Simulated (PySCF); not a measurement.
Species: C7H12GaN.
Numbering: `[CH3:1][CH2:2][c:3]1[cH:4][cH:5][n+:6]([GaH3-:7])[cH:8][cH:9]1` (hydrogens: H10, H11, H12 on C1; H13, H14 on C2; H15 on C4; H16 on C5; H17, H18, H19 on Ga7; H20 on C8; H21 on C9)

Level: PBE0/pcSseg-1 in PySCF, non-relativistic, on one gas-phase PBE0-D3(BJ)/def2-SVP geometry that isn't relaxed in the solvent. The solvent is an IEF-PCM continuum (van der Waals radii × 1.2). Only the electrostatic response of the medium enters. Spin–orbit coupling is left out although an atom past zinc is present.

Gas phase at PBE0/pcSseg-1: HOMO -7.14 eV, LUMO -1.81 eV, dipole 7.75 D.

Task: What does the continuum do to the energy, the frontier levels and the dipole at PBE0/pcSseg-1 in tetrahydrofuran and methanol?

Result: 
| solvent | ε | E(solvent) − E(gas) (kcal/mol) | polarisation term (kcal/mol) | distortion of the solute (kcal/mol) | HOMO (eV) | LUMO (eV) | dipole (D) |
| --- | --- | --- | --- | --- | --- | --- | --- |
| tetrahydrofuran | 7.426 | -7.58 | -8.67 | 1.09 | -7.72 | -1.48 | 9.20 |
| methanol | 32.61 | -8.92 | -10.44 | 1.52 | -7.82 | -1.44 | 9.45 |

Polarisation term: ½ Σ q·V over the induced surface charges. Distortion: the rise of the solute's own energy as its density leaves the gas-phase optimum. From tetrahydrofuran to methanol the lowering changes by a factor 1.18, Onsager's factor (ε − 1)/(2ε + 1) by 1.18 and ε itself by 4.4.

Task: Which radius a makes the point-dipole formula ΔE = −[(ε − 1)/(2ε + 1)]·μ²/a³ give the value in methanol, with the gas-phase dipole?

Result: μ = 3.047 au and |ΔE| = 0.01422 Eh give a = 3.59 Å; the farthest nucleus lies 4.57 Å from the centroid of the nuclei, so such a sphere wouldn't even hold the nuclei. The formula assumes a rigid point dipole at the centre of a sphere.

Task: Which IAO charges (PBE0/pcSseg-1) respond most in methanol (means over atoms taken as equivalent)?

Result: 
```
      atoms                          environment  gas (e)  solvent (e)  change
        Ga7          gallium bonded to N and 3 H   +0.203       +0.226  +0.023
H17/H18/H19                  hydrogen on gallium   -0.166       -0.185  -0.019
    H15/H21                    aromatic hydrogen   +0.162       +0.178  +0.016
         N6        nitrogen bonded to 2 C and Ga   -0.181       -0.197  -0.016
      C5/C8  aromatic CH next to a ring nitrogen   +0.012       +0.003  -0.009
         C3          substituted aromatic carbon   +0.061       +0.069  +0.008
    H13/H14                   methylene hydrogen   +0.146       +0.153  +0.007
    H16/H20                    aromatic hydrogen   +0.174       +0.178  +0.004
```

Task: Which Mayer bond orders change most in methanol?

Result: 
```tsv
bond	length (Å)	gas	solvent	change
N6–Ga7	2.119	0.239	0.295	+0.056
Ga7–H19	1.585	0.938	0.911	-0.027
C5–N6	1.336	1.327	1.301	-0.026
N6–C8	1.336	1.327	1.301	-0.026
Ga7–H17	1.586	0.920	0.907	-0.013
Ga7–H18	1.586	0.920	0.907	-0.013
C4–C5	1.388	1.431	1.444	+0.013
C8–C9	1.387	1.432	1.444	+0.012
```

Conformer computed: `[CH3:1][CH2:2][c:3]1[cH:4][cH:5][n+:6]([GaH3-:7])[cH:8][cH:9]1`: C1–C2–C3–C4 88°.

Time and hardware: 3 timed runs behind this (PBE0/pcSseg-1 NMR shielding; inputs of 21 atoms) took 41 to 44 s of wall time each, on one thread of Arm Neoverse V2. The hosts were shared with other jobs.
